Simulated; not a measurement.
Neutral dysprosium, configuration [Xe] 4f10 6s2.

All-electron calculation, scalar-relativistic Kohn-Sham, LDA (Slater exchange, Perdew-Wang correlation), spin-polarised, spherical densities, finite nucleus; open shells are filled with parallel spins first (spin-orbit coupling, left out, can overturn this in heavy ions); Fermi nuclear charge, rms radius 5.2218 fm. Program: a radial shooting solver on a logarithmic mesh with Libxc functionals.

Energy parts (hartree):
| part | energy |
|---|---|
| total | -12148.3831 |
| kinetic | 13100.7354 |
| electron-nucleus | -29735.3972 |
| Hartree | 4741.4727 |
| exchange-correlation | -255.1941 |

Orbitals (lengths in bohr, moments of r in powers of bohr):
| orbital | occ. | eigenvalue (hartree) | <1/r> |
|---|---|---|---|
| 1s up | 1 | -1969.800 | 74.49 |
| 1s down | 1 | -1969.800 | 74.49 |
| 2s up | 1 | -328.0662 | 17.31 |
| 2s down | 1 | -328.0637 | 17.31 |
| 2p up | 3 | -291.2588 | 16.09 |
| 2p down | 3 | -291.2569 | 16.09 |
| 3s up | 1 | -73.02446 | 6.366 |
| 3s down | 1 | -72.96524 | 6.370 |
| 3p up | 3 | -61.72052 | 5.970 |
| 3p down | 3 | -61.66173 | 5.974 |
| 3d up | 5 | -47.13375 | 5.665 |
| 3d down | 5 | -47.08788 | 5.668 |
| 4s up | 1 | -14.47003 | 2.690 |
| 4s down | 1 | -14.34511 | 2.689 |
| 4p up | 3 | -10.74513 | 2.467 |
| 4p down | 3 | -10.62193 | 2.465 |
| 4d up | 5 | -5.66825 | 2.175 |
| 4d down | 5 | -5.54786 | 2.172 |
| 5s up | 1 | -1.82993 | 1.024 |
| 5s down | 1 | -1.76948 | 1.014 |
| 5p up | 3 | -0.95656 | 0.8502 |
| 5p down | 3 | -0.91239 | 0.8374 |
| 4f up | 7 | -0.16620 | 1.568 |
| 6s up | 1 | -0.14531 | 0.3117 |
| 6s down | 1 | -0.14106 | 0.3068 |
| 4f down | 3 | -0.06350 | 1.525 |
| 5d up | 0 | -0.05402 | 0.4166 |
| 6p up | 0 | -0.04524 | 0.2152 |
| 5d down | 0 | -0.04424 | 0.3902 |
| 6p down | 0 | -0.04373 | 0.2119 |
| 7s up | 0 | -0.00303 | 0.09170 |
| 7s down | 0 | -0.00271 | 0.08934 |

The highest occupied level is 4f down at -1.728 eV. Summed over all electrons, <r^2> = 77.00 bohr^2, which gives a Langevin (diamagnetic) susceptibility term of -61 x 10^-6 cm^3/mol.

Time and hardware: the calculation behind this took 0.45 s of wall time on one thread (processor not recorded).
